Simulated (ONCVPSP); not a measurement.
PW91 ONCV dataset for Bi (Z = 83), non-relativistic all-electron reference.

The input file (ONCVPSP 4.0.1):

```
# ATOM AND REFERENCE CONFIGURATION
# atsym  z   nc   nv     iexc    psfile
  Bi 83.00   12    3  -109134      upf
#
#   n    l    f
    1    0    2.00
    2    0    2.00
    2    1    6.00
    3    0    2.00
    3    1    6.00
    3    2   10.00
    4    0    2.00
    4    1    6.00
    4    2   10.00
    4    3   14.00
    5    0    2.00
    5    1    6.00
    5    2   10.00
    6    0    2.00
    6    1    3.00
#
# PSEUDOPOTENTIAL AND OPTIMIZATION
# lmax
    2
#
#   l,   rc,      ep,       ncon, nbas, qcut
    0    1.65    0.00    4    7    5.10
    1    2.25    0.00    4    7    3.10
    2    1.55    0.00    4    9    8.70
#
# LOCAL POTENTIAL
# lloc, lpopt,  rc(5),   dvloc0
    4    5    1.20    4.00
#
# VANDERBILT-KLEINMAN-BYLANDER PROJECTORs
# l, nproj, debl
    0    3    1.50
    1    2    3.40
    2    2    0.70
#
# MODEL CORE CHARGE
# icmod, fcfact, rcfact
    3    5.75    1.75
#
# LOG DERIVATIVE ANALYSIS
# epsh1, epsh2, depsh
   -3.00    5.00    0.02
#
# OUTPUT GRID
# rlmax, drl
    6.00    0.01
#
# TEST CONFIGURATIONS
# ncnf
    4
# nvcnf
#   n    l    f
    3
    5    2   10.00
    6    0    2.00
    6    1    2.00
#
    3
    5    2   10.00
    6    0    2.00
    6    1    1.00
#
    3
    5    2   10.00
    6    0    2.00
    6    1    0.00
#
    3
    5    2   10.00
    6    0    0.00
    6    1    5.00
#
```

Command:

```bash
oncvpspnr.x < Bi.dat > Bi.out
```

The program printed (shortened: citation, most of the input echo, consistency checks and plot data are left out):

```
ONCVPSP  (Optimized Norm-Conservinng Vanderbilt PSeudopotential)
scalar-relativistic version 4.0.1

#   n    l    f        energy (Ha)
    1    0    2.00    -2.9777374E+03
    2    0    2.00    -5.0324904E+02
    2    1    6.00    -4.8488932E+02
    3    0    2.00    -1.2068223E+02
    3    1    6.00    -1.1191667E+02
    3    2   10.00    -9.5545022E+01
    4    0    2.00    -2.7115625E+01
    4    1    6.00    -2.3246517E+01
    4    2   10.00    -1.6092854E+01
    4    3   14.00    -6.3735012E+00
    5    0    2.00    -4.6140754E+00
    5    1    6.00    -3.2940845E+00
    5    2   10.00    -1.1376179E+00
    6    0    2.00    -4.1971707E-01
    6    1    3.00    -1.7588476E-01

Reference configufation results
  iterations    24
  all-electron total energy (Ha)   -2.01010343D+04

Begin loop to  construct optimized pseudo wave functions
and semi-local pseudopoentials for all angular momenta

   Wellstate for l =  0  n =  7
     eigenvalue =   1.0803
     asymptotic potential =   1.5803
     half-point radius =  3.3528

   Wellstate for l =  0  n =  8
     eigenvalue =   2.5803
     asymptotic potential =   3.0803
     half-point radius =  3.6492

Calculating optimized projector #   1

 for l=   0

    Fraction of norm inside rc  0.142806
    Optimizing pswf for qcut=   5.10 a_B^-1,  ecut=  12.99 Ha

optimize: ERROR ps0norm > uunorm, code will stop
```

oncvpspnr.x prints “scalar-relativistic version” in its banner although the run is non-relativistic.

The run stopped because the continuity conditions at rc already need more norm inside rc than the all-electron wave has, so norm conservation cannot be met.

The run took about 0.43 s on one core of a shared server CPU.
